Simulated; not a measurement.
Values are calculated unless marked as measured or tabulated.
All-electron atom: Mn XI in [Ne] 3s2 3p2.5 4s0.5 (fractional occupations, a model configuration).

Level of theory: Dirac Kohn-Sham, LDA (Slater exchange, Perdew-Wang correlation), spin-unpolarised, spherical densities, finite nucleus; open shells fill j = l - 1/2 first; Fermi nuclear charge, rms radius 3.7057 fm (a radial shooting solver on a logarithmic mesh with Libxc functionals).

Energy parts (eV):
total: -30331.175
kinetic: 30734.968
electron-nucleus: -68537.592
Hartree: 8607.164
exchange-correlation: -1135.715

Orbitals (lengths in bohr, moments of r in powers of bohr; <r^-3> diverges for s and p1/2; r(max) is where P^2 peaks):
orbital  occ.  eigenvalue (eV)   <1/r>     <r^2>   r(max)  <r^-3>
1s1/2       2        -6682.639   24.88  0.005004  0.03994       -
2s1/2       2        -1003.992   5.343   0.09129   0.2324       -
2p1/2       2        -900.1185   5.292   0.07284   0.1861       -
2p3/2       4        -889.5779   5.205   0.07443   0.1885   413.5
3s1/2       2        -304.7226   1.915    0.6424   0.6887       -
3p1/2       2        -273.1711   1.843    0.6495   0.6795       -
3p3/2     0.5        -271.2650   1.825    0.6582   0.6846   75.10
3d3/2       0        -222.7645   1.670    0.6044   0.5948   9.479
3d5/2       0        -222.4632   1.666    0.6065   0.5960   9.358
4s1/2     0.5        -139.9647  0.9271     2.647    1.506       -
4p1/2       0        -128.4472  0.8918     2.820    1.551       -
4p3/2       0        -127.8455  0.8857     2.846    1.559   23.71
4f5/2       0         -99.0423  0.7471     2.616    1.341  0.6750
4f7/2       0         -99.0199  0.7467     2.618    1.342  0.6736
5s1/2       0         -79.6921  0.5497     7.602    2.691       -

The highest occupied level is 4s1/2 at -139.96 eV. The configuration is held as typed, so some empty levels lie below it. The density falls to 0.001 e/bohr^3 at r = 2.43 bohr. The electron density at the nucleus is 1.317e+04 e/bohr^3. Summed over all electrons, <r^2> = 4.872 bohr^2, which gives a Langevin (diamagnetic) susceptibility term of -3.86 x 10^-6 cm^3/mol.

Time and hardware: the calculation behind this needed 0.1 s on one thread (processor not recorded).
